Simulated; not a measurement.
Reactions of CH9NO2Si2, SMILES `C[SiH2]N[SiH](O)O`.

Calculated with an electronic-structure code (gas phase, PBE0-D4/def2-TZVP geometries, no zero-point term in ΔE). CCSD(T)/CBS adds triple-zeta CCSD(T) − MP2 to the extrapolated MP2 energy (def2 sets, frozen cores). This one scheme is used for every species. Functionals use def2-TZVPP. Each species was taken in one conformer, which may not be the lowest.

| reaction | PBE-D4 (eV) |
| --- | --- |
| `C[SiH2]N[SiH](O)O` + H₂ → `C[SiH2]N[SiH2]O` + H₂O | 0.95 |
| `C[SiH2]N[SiH](O)O` + `C[SiH2]Cl` → `C[SiH2][SiH](C)Cl` + `N[SiH](O)O` | 0.41 |
| `C[SiH2]N[SiH](O)O` + HCl → `O[SiH](O)N[SiH2]Cl` + CH₄ | -1.19 |
| `C[SiH2]N[SiH](O)O` → `CN[SiH](O)O` + `[SiH2]` | 3.82 |
| `C[SiH2]N[SiH](O)O` + `[SiH3]S` → `C[SiH2]S[SiH3]` + `N[SiH](O)O` | -0.19 |
| `C[SiH2]N[SiH](O)O` → `C[SiH2]N` + `O[Si]O` | 2.04 |
| `C[SiH2]N[SiH](O)O` + `BC` → `B[SiH2]C` + `CN[SiH](O)O` | 1.63 |
| `C[SiH2]N[SiH](O)O` → `CO[SiH2]N[SiH2]O` | 1.13 |
| `C[SiH2]N[SiH](O)O` → `CN([SiH3])[SiH](O)O` | 0.90 |
| `C[SiH2]N[SiH](O)O` + `OB(O)O` → `C[SiH2]OB(O)O` + `N[SiH](O)O` | -0.35 |

Task: Give the CCSD(T)/CBS values in the same order. (Estimate.)

Result: The calculation gave: 1.00, 0.63, -1.19, 3.90, -0.10, 2.25, 1.78, 1.18, 0.95, -0.40 eV.

Largest T1 diagnostic: 0.015, for `O[Si]O`.

Wall-clock times of runs on species here: PBE0-D4/def2-TZVP vibrational analysis (13 runs), 0.15 s to 1.7 min each. They ran on 2 to 4 threads of various AMD EPYC and Arm Neoverse processors (where recorded). Some shared hosts; development build.
